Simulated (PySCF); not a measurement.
Can point charges reproduce the dipole moment of `[SiH3]SCC([SiH3])[SiH3]`?

Coordinates (GFN2-xTB, Å) and charges (e) from the PBE0/pcSseg-1 density (PySCF):

| atom | x | y | z | Mulliken | IAO | Hirshfeld | ESP-fitted |
| --- | --- | --- | --- | --- | --- | --- | --- |
| Si1 | -2.852 | -0.553 | -0.718 | +0.4348 | +0.5332 | +0.2944 | +0.3590 |
| S2 | -1.690 | -0.428 | 1.072 | -0.2692 | -0.1876 | -0.0813 | -0.2773 |
| C3 | -0.023 | -0.884 | 0.460 | -0.3057 | -0.3181 | -0.0690 | -0.3866 |
| C4 | 0.569 | 0.096 | -0.530 | -0.8174 | -0.6389 | -0.1946 | -0.1175 |
| Si5 | 2.291 | -0.523 | -1.072 | +0.4987 | +0.5938 | +0.3112 | +0.2725 |
| Si6 | 0.586 | 1.877 | 0.161 | +0.5231 | +0.5845 | +0.2904 | +0.2885 |
| H7 | -2.404 | -1.740 | -1.440 | -0.0687 | -0.1181 | -0.0712 | -0.0696 |
| H8 | -4.216 | -0.664 | -0.236 | -0.0568 | -0.0950 | -0.0642 | -0.0397 |
| H9 | -2.656 | 0.640 | -1.537 | -0.0657 | -0.1250 | -0.0747 | -0.0729 |
| H10 | 0.584 | -0.941 | 1.363 | +0.1745 | +0.1584 | +0.0454 | +0.2267 |
| H11 | -0.111 | -1.888 | 0.039 | +0.1695 | +0.1472 | +0.0382 | +0.1586 |
| H12 | -0.066 | 0.098 | -1.424 | +0.1992 | +0.1468 | +0.0352 | +0.1146 |
| H13 | 2.164 | -1.888 | -1.593 | -0.0765 | -0.1153 | -0.0771 | -0.0774 |
| H14 | 3.197 | -0.532 | 0.077 | -0.0670 | -0.1167 | -0.0740 | -0.0775 |
| H15 | 2.803 | 0.350 | -2.126 | -0.0674 | -0.1107 | -0.0737 | -0.0750 |
| H16 | 1.241 | 1.861 | 1.468 | -0.0679 | -0.1160 | -0.0747 | -0.0593 |
| H17 | -0.766 | 2.421 | 0.276 | -0.0529 | -0.1015 | -0.0793 | -0.0650 |
| H18 | 1.341 | 2.705 | -0.783 | -0.0845 | -0.1213 | -0.0806 | -0.1019 |

Problem. What dipole does each set of charges give (1 e·Å = 4.803 D), and what does the density give?

Solution. The full density gives (0.18, -0.59, -1.42) D, 1.54 D in size; dipole vectors point from the negative to the positive end.

```tsv
scheme	μx	μy	μz	size (D)	share of the full size (%)	angle to the full dipole (°)
Mulliken	0.62	0.54	-1.79	1.97	128	40
IAO	0.31	0.09	-1.11	1.15	75	28
Hirshfeld	-0.09	-0.41	-0.30	0.52	34	35
ESP-fitted	0.14	-0.64	-1.40	1.54	100	2
```

Problem. Which set comes closest?

Solution. Length of the difference vector: ESP-fitted 0.06 D, IAO 0.76 D, Hirshfeld 1.16 D, Mulliken 1.27 D. Closest: ESP-fitted. 

Problem. What is left for the Hirshfeld atoms' own dipoles?

Solution. The shares of the density sum to the whole, so what Σ q r misses lies in dipoles about the nuclei. The atomic dipoles sum to (0.18, -0.59, -1.42) − (-0.09, -0.41, -0.30) = (0.27, -0.18, -1.12) D, 1.16 D in size.

Problem. With the origin at the mean of the coordinates, (0.000, 0.000, -0.363) Å, which are the largest single terms, by size, of the Mulliken dipole along the direction of the full one?

Solution. Si6 -2.84, Si5 +2.66, S2 +1.74, H10 -0.97, H12 +0.89 D; all 18 atoms together +1.51 D. The single terms depend on the origin, their sum doesn't.

Problem. Give the size of the full dipole in other units.

Solution. 1.54 D = 0.607 au = 0.321 e·Å = 5.15 × 10⁻³⁰ C·m.

One conformer (not necessarily the lowest) at the GFN2-xTB geometry, without solvent, vibrations or thermal averaging.

These values come from a run that also computed NMR shieldings. Time: 56 s of wall time; peak memory 0.78 GiB. Hardware: Arm Neoverse N1, one thread, no GPU (shared host).

Shape of the structure used: `[SiH3:1][S:2][CH2:3][CH:4]([SiH3:5])[SiH3:6]`: Si1–S2–C3–C4 65°, S2–C3–C4–Si5 180°.
